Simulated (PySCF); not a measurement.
Working out the ionisation energy of Ru¹⁶⁺

Ru¹⁶⁺ [Ar] 3d10 (1S) → Ru¹⁷⁺ [Ar] 3d9 (2D). All numbers are calculated (PySCF 2.14, scalar relativity by spin-free X2C-1e, in an even-tempered Gaussian basis (19 s from 1.4 bohr⁻², ratio 2.5; 13 p from 1.8 bohr⁻², ratio 2.5; 9 d from 1.8 bohr⁻², ratio 2.5; 4 f from 10 bohr⁻², ratio 2.7; 4 g from 16 bohr⁻², ratio 2.7)). Frozen: [Ne]; the 39 highest virtual orbitals dropped. Energies in hartree (1 hartree = 27.21139 eV):

```
            part  Ru¹⁶⁺ (lower)  Ru¹⁷⁺ (upper)
             UHF   -4433.849994   -4409.171911
CCSD correlation      -0.768346      -0.709493
             (T)      -0.002336      -0.002089
```

Task: What does Hartree-Fock give?

Result: (-4409.171911) − (-4433.849994) = 24.678083 hartree = 671.525 eV.

Task: What do CCSD and CCSD(T) give?

Result: The CCSD correlation energies differ by 0.058853 hartree = 1.601 eV and the triples by 0.000247 hartree = 0.007 eV, so CCSD gives 673.126 eV and CCSD(T) 673.133 eV.

Reference: 670 ± 3 eV (theoretical estimate listed by NIST; NIST Atomic Spectra Database, ionization energies), between the lowest levels; spin-orbit coupling is absent from the calculation.

What remains against the reference includes basis incompleteness, the frozen core and higher excitations.

Cost: of two of the runs behind this (PySCF), the shorter took 48 s of wall time and the longer 3.9 min, on 2 threads of Arm Neoverse V1. The hosts were shared with other jobs. Work shared with other runs, such as the integrals, isn't counted.
